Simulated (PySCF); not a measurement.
Species: C4H3F3S.
Cartesian coordinates in Å at the GFN2-xTB level; atoms count from 1:
```xyz
11
C4H3F3S angstrom
C     -1.168    0.647    0.378
C      0.208    0.258   -0.099
C      1.112    1.111   -0.500
S      2.156    2.156   -0.966
C      0.492   -1.215   -0.088
F     -0.370   -1.899   -0.862
F      1.720   -1.522   -0.520
F      0.375   -1.741    1.144
H     -1.922    0.178   -0.253
H     -1.285    1.725    0.338
H     -1.312    0.305    1.402
```

PySCF, density fitting, gas phase, GFN2-xTB geometry. The standard run uses grid level 2 after a coarse-grid start, the def2-universal JK fitting basis (with tight functions added where the orbital basis needs them), an energy threshold of 1e-9 Eh and DIIS. The changed runs have no coarse-grid stage.

Standard PBE0/pcSseg-1: E = -851.257250 Eh, HOMO -7.017 eV, LUMO -2.787 eV, dipole 2.280 D, 14 cycles (coarse-grid cycles included). What changes at PBE0/pcSseg-1 with: energy threshold 1e-06 Eh, damping 0.2 at the start, DIIS from the seventh cycle?

E = -851.257250 Eh (0.000 mEh), HOMO -7.017 eV (0.000), LUMO -2.788 eV (-0.001), dipole 2.280 D (0.000), 15 SCF cycles. The result matches the standard run within 0.02 mEh and 0.003 eV; such settings steer the iterations and don't enter the energy expression.

The cycles:
```
cycle   1  E = -851.1222430251  dE =  1.344e+00  |g| = 8.846e-01  |ddm| = 3.433e+00
cycle   2  E = -851.1392930043  dE = -1.705e-02  |g| = 8.618e-01  |ddm| = 1.004e+00
cycle   3  E = -851.1348797552  dE =  4.413e-03  |g| = 8.342e-01  |ddm| = 1.059e+00
cycle   4  E = -851.0528604211  dE =  8.202e-02  |g| = 1.005e+00  |ddm| = 1.327e+00
cycle   5  E = -850.9262778807  dE =  1.266e-01  |g| = 1.172e+00  |ddm| = 1.846e+00
cycle   6  E = -849.1589622640  dE =  1.767e+00  |g| = 2.818e+00  |ddm| = 3.720e+00
cycle   7  E = -834.9579189754  dE =  1.420e+01  |g| = 6.027e+00  |ddm| = 1.020e+02
cycle   8  E = -851.0393261859  dE = -1.608e+01  |g| = 9.085e-01  |ddm| = 1.018e+02
cycle   9  E = -850.8863447621  dE =  1.530e-01  |g| = 1.160e+00  |ddm| = 2.010e+00
cycle  10  E = -851.2428173337  dE = -3.565e-01  |g| = 2.182e-01  |ddm| = 1.002e+00
cycle  11  E = -851.2551183184  dE = -1.230e-02  |g| = 1.007e-01  |ddm| = 2.924e-01
cycle  12  E = -851.2571594682  dE = -2.041e-03  |g| = 2.166e-02  |ddm| = 7.775e-02
cycle  13  E = -851.2572455982  dE = -8.613e-05  |g| = 4.336e-03  |ddm| = 1.935e-02
cycle  14  E = -851.2572492324  dE = -3.634e-06  |g| = 1.601e-03  |ddm| = 5.180e-03
cycle  15  E = -851.2572496811  dE = -4.487e-07  |g| = 4.616e-04  |ddm| = 1.698e-03
```

Timing: two timed runs behind this (PBE0/pcSseg-1 NMR shielding; inputs of 11 atoms) took 23 s of wall time each, on one thread of Intel Xeon Platinum 8488C. The hosts were shared, so the times are rough.
